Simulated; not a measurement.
Reactions of C₂H₆AlFSi, SMILES `C=C(F)[SiH2][AlH2]`.

Calculated with an electronic-structure code (gas phase, PBE0-D4/def2-TZVP geometries, no zero-point term in ΔE). CCSD(T)/CBS is the MP2 limit (def2-TZVPP, def2-QZVPP) plus CCSD(T) − MP2 in def2-TZVPP, frozen cores. This one scheme is used for every species. DFT in def2-TZVPP. B3LYP here is the variant with VWN-RPA as its local correlation; programs differ in this. Elements past krypton have def2 core potentials. For I, Te outer-core shells are correlated without core-valence functions, which leaves a few kJ/mol of doubt a bond. Each species was taken in one conformer, which may not be the lowest. Close contacts that the SMILES don't draw, and that count in the energies: Al···Te 2.86 Å in `O=C[Te][SiH2][AlH2]`; Al···F 2.08 Å in `C=C(F)[SiH2][O][AlH2]`.

| reaction | CCSD(T)/CBS(def2) (kcal/mol) |
| --- | --- |
| `C=C(F)[SiH2][AlH2]` + `O=C[TeH]` → `O=C[Te][SiH2][AlH2]` + `C=CF` | -23.4 |
| `C=C(F)[SiH2][AlH2]` + `[OH][AlH2]` → `C=C(F)[SiH2][O][AlH2]` + `[AlH3]` | -30.9 |
| `C=C(F)[SiH2][AlH2]` + HI → `C=C(F)I` + `[AlH2][SiH3]` | 11.3 |
| `C=C(F)[SiH2][AlH2]` + `C[NH][AlH2]` → `C[N]([AlH2])[AlH2]` + `C=C(F)[SiH3]` | -19.8 |
| `C=C(F)[SiH2][AlH2]` + H₂O → `C=C(F)[SiH2]O` + `[AlH3]` | ? |

Q: Fill in the missing values. (Estimate.)

A: Computed: `C=C(F)[SiH2][AlH2]` + H₂O → `C=C(F)[SiH2]O` + `[AlH3]`: -19.5 kcal/mol.

Largest T1 diagnostic: 0.016, for `O=C[TeH]`.

Wall-clock times of runs on species here (2 to 12 atoms): PBE0-D4/def2-TZVPP single point (15 runs), 0.2 to 4.8 s each; PBE0-D4/def2-TZVP vibrational analysis (12 runs), 0.8 s to 3.6 min each. They ran on 2 to 4 threads of Arm Neoverse V1 or Arm Neoverse V2 (where recorded). Some hosts were shared, so the times are rough. The program was a development build.
